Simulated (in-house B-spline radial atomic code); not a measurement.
The outermost shell (largest non-relativistic mean radius) with and without relativity; Dirac values are averaged over j. Computed with a radial B-spline atomic code at the basis-set limit: non-relativistic Hartree-Fock and Dirac-Hartree-Fock, averages of the configuration (point nuclei without relativity, finite nuclei with it).

For ions that NIST doesn't list, the configuration is carried over from the isoelectronic series.

| ion | configuration | outermost shell | radius non-relativistic (bohr) | radius Dirac (bohr) | radius change (%) | level non-relativistic (eV) | level Dirac (eV) |
| --- | --- | --- | --- | --- | --- | --- | --- |
| F6+ | [He] 2s1 | 2s | 0.77757 | 0.77655 | -0.13099 | -184.863 | -185.08 |
| Cl6+ | [Ne] 3s1 | 3s | 1.2834 | 1.2792 | -0.3298 | -113.395 | -113.75 |
| Br6+ | [Ar] 3d10 4s1 | 4s | 1.4691 | 1.4474 | -1.477 | -100.381 | -101.89 |
| I6+ | [Kr] 4d10 5s1 | 5s | 1.7865 | 1.7273 | -3.3151 | -83.194 | -86.122 |
| At6+ | [Xe] 4f14 5d10 6s1 | 6s | 1.9451 | 1.7608 | -9.4758 | -76.846 | -85.465 |
| Ts6+ | [Rn] 5f14 6d10 7s1 | 7s | 2.1831 | 1.7332 | -20.607 | -68.760 | -89.521 |

Timing: 12 timed runs behind this took 0.03 to 1.8 s of wall time each (median 0.22 s), on one thread (processor not recorded).
